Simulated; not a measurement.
The structure below was handed to an optimiser as a first guess. SnBr3 (intended: SMILES [Br][Sn]([Br])[Br]), every atom displaced at random, sigma 0.10 A.

```xyz
4

Sn    -0.2945     0.2190     0.6155
Br    -1.7974    -1.5630    -0.3458
Br     0.2583     2.0648    -1.4189
Br     1.8337    -0.7208     1.1492
```
Charge 0, spin multiplicity 2.

Question: What does the optimisation end at, by PBE0/def2-TZVP with def2 ECPs, unrestricted as run?

Answer: After 5 energy evaluations the energy has fallen by 9.15 kcal/mol and the intended bonds are there. The end point (C3v): minimum.

Final geometry:
```xyz
4

Sn    -0.2773     0.2993     0.5074
Br    -1.7772    -1.4861    -0.3733
Br     0.1728     1.9307    -1.3225
Br     1.8818    -0.7438     1.1884
```

At the end point <S²> = 0.75. Spin–orbit coupling is left out, which matters for heavy atoms. Bonds are judged by distance (1.2 times the sum of covalent radii, 1.32 for bridging hydrogen, 1.5 where pieces are held stiffly; atoms across a flat four-ring of two O, N, S or halogen bridges, and doubly bridged s-block atoms, are not joined).
